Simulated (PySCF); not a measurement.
Choosing a molecule for a target property.

Each SMILES stands for a single optimised conformer of the isolated species, non-relativistic unless stated. Electronic properties by PySCF.

The conformers computed, where there is a choice (atom-mapped SMILES and torsion angles):
- `[CH3:1][c:2]1[cH:3][c:4]([CH3:5])[n:6]([SiH:7]([CH3:8])[CH3:9])[n:10]1`: C4–N6–Si7–C8 -70°
- `[CH2:1]=[CH:2][C:3](=[O:4])[C:5]([CH3:6])([CH3:7])[CH:8]=[CH2:9]`: C1–C2–C3–O4 6°, C2–C3–C5–C6 70°, C3–C5–C8–C9 121°
- `[CH2:1]=[C:2]([CH3:3])[C:4](=[C:5]=[O:6])[CH2:7][CH2:8][CH3:9]`: C1–C2–C4–C5 179°, C2–C4–C7–C8 -78°, C4–C7–C8–C9 178°

Question: Wanted: smallest rotational constant between 0.4 GHz and 0.7 GHz (GFN2-xTB) and HOMO–LUMO gap above 5.1 eV (PBE0/pcSseg-1), at GFN2-xTB geometries. Which candidate meets both?
A. `C#CC1=CC(=C)C(F)=C1C#CC`
B. `Cc1cc(nn1[SiH](C)C)C`
C. `C#CC#Cc1ccc(C)cc1F`
D. `C=CC(=O)C(C)(C)C=C`
E. `C=C(C)C(=C=O)CCC`

Answer: B. Computed values:
```
                species  smallest rotational constant  HOMO–LUMO gap
     C#CC#Cc1ccc(C)cc1F                     0.374 GHz        5.02 eV
C#CC1=CC(=C)C(F)=C1C#CC                     0.459 GHz        3.63 eV
   Cc1cc(nn1[SiH](C)C)C                     0.631 GHz        7.25 eV
       C=C(C)C(=C=O)CCC                     0.776 GHz        5.16 eV
     C=CC(=O)C(C)(C)C=C                     1.048 GHz        5.38 eV
```

Timing: 5 timed runs behind this (PBE0/pcSseg-1 NMR shielding; inputs of 19 to 24 atoms) took 39 s to 3 min of wall time each (median 68 s), on one thread of Arm Neoverse V1 or Intel Xeon at 2.5 GHz (where recorded). Some hosts were shared, so the times are rough.
